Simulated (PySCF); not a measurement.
Order these species by their calculated properties.

All species are isolated and taken at one optimised geometry, non-relativistic unless stated. Electronic properties by PySCF.

The conformers computed, where there is a choice (atom-mapped SMILES and torsion angles):
- `[CH:1]#[C:2][c:3]1[o:4][n:5][cH:6][c:7]1[C:8](=[O:9])[OH:10]`: C6–C7–C8–O9 180°, H–O10–C8–C7 180°
- `[CH3:1][S:2][SiH2:3][CH2:4][C:5]#[C:6][C:7]#[N:8]`: C1–S2–Si3–C4 180°, S2–Si3–C4–C5 180°
- `[CH2:1]=[CH:2][CH2:3][OH:4]`: C1–C2–C3–O4 133°, H–O4–C3–C2 -58°
- `[N:1]#[C:2][CH2:3][C@H:4]1[SiH2:5][CH:6]=[CH:7][S:8]1`: C2–C3–C4–Si5 64°
- `[CH2:1]=[CH:2][SiH2:3][c:4]1[cH:5][cH:6][s:7][n:8]1`: C1–C2–Si3–C4 -17°, C2–Si3–C4–C5 -107°

Question: Rank by lowest triplet excitation (Tamm–Dancoff), lowest first (TDA PBE0/def2-SVPD at GFN2-xTB geometries).
A. `C=CCO`
B. `N#CC[C@H]1[SiH2]C=CS1`
C. `CS[SiH2]CC#CC#N`
D. `C#Cc1oncc1C(=O)O`

Answer: D (3.24 eV), B (3.52 eV), C (4.12 eV), A (4.44 eV).

Question: Give the two extremes of that set in kJ/mol.

Answer: `C#Cc1oncc1C(=O)O`: 313 kJ/mol; `C=CCO`: 428 kJ/mol.

Question: Rank by HOMO–LUMO gap, highest first (PBE0/def2-SVPD at GFN2-xTB geometries).
A. `c1noc(C#C)c1C(O)=O`
B. `C(=C)CO`
C. `N#CC#CC[SiH2]SC`
D. `N#CC[C@H]1[SiH2]C=CS1`
E. `c1(ccsn1)[SiH2]C=C`

Answer: B (7.64 eV), E (6.41 eV), C (6.08 eV), D (5.88 eV), A (5.51 eV).

Question: By how much do the two ends of that ranking differ?

Answer: By 2.13 eV, between `C=CCO` and `C#Cc1oncc1C(=O)O`.

Question: Rank by static isotropic polarisability, highest first (PBE0/def2-SVPD at GFN2-xTB geometries).
A. `C=CCO`
B. `C#Cc1oncc1C(=O)O`
C. `N#CC[C@H]1[SiH2]C=CS1`
D. `CS[SiH2]CC#CC#N`
E. `C=C[SiH2]C1=NSC=C1`

Answer: D (118.9 au), E (106.8 au), C (103.3 au), B (86.9 au), A (43.7 au).

Question: Give the two extremes of that set as polarisability volumes in Å³.

Answer: `C=CCO`: 6.47 Å³; `CS[SiH2]CC#CC#N`: 17.62 Å³.

Question: Rank by dipole moment, lowest first (PBE0/def2-SVPD at GFN2-xTB geometries).
A. `o1c(C#C)c(cn1)C(=O)O`
B. `C=C[SiH2]C1=NSC=C1`
C. `C=CCO`
D. `N#CC[C@H]1[SiH2]C=CS1`
E. `[SiH2](SC)CC#CC#N`

Answer: C (1.57 D), A (1.84 D), B (2.03 D), D (3.38 D), E (5.44 D).

Question: Give the two extremes of that set in atomic units.

Answer: `C=CCO`: 0.62 au; `CS[SiH2]CC#CC#N`: 2.14 au.

Question: Rank by electronic spatial extent ⟨r²⟩ about the centre of nuclear charge, lowest first (PBE0/def2-SVPD at GFN2-xTB geometries).
A. `C=CCO`
B. `CS[SiH2]CC#CC#N`
C. `N#CC[C@H]1[SiH2]C=CS1`
D. `C=C[SiH2]c1ccsn1`
E. `C#Cc1oncc1C(=O)O`

Answer: A (331 bohr²), E (1316 bohr²), C (1396 bohr²), D (1481 bohr²), B (2568 bohr²).

Question: By how much do the two ends of that ranking differ?

Answer: By 2237 bohr², between `CS[SiH2]CC#CC#N` and `C=CCO`.

Question: Rank by lowest singlet excitation, highest first (TDDFT PBE0/def2-SVPD at GFN2-xTB geometries).
A. `[C@@H]1([SiH2]C=CS1)CC#N`
B. `C=C[SiH2]c1ccsn1`
C. `C#Cc1oncc1C(=O)O`
D. `C=CCO`
E. `CS[SiH2]CC#CC#N`

Answer: D (6.56 eV), B (5.15 eV), E (5.04 eV), A (4.87 eV), C (4.69 eV).

Cost: 5 timed runs behind this (TDDFT PBE0/def2-SVPD; inputs of 10 to 15 atoms) needed 8.6 s to 1.7 min of wall time each (median 88 s), on one thread of various Arm Neoverse processors. The hosts were shared, so the times are rough.
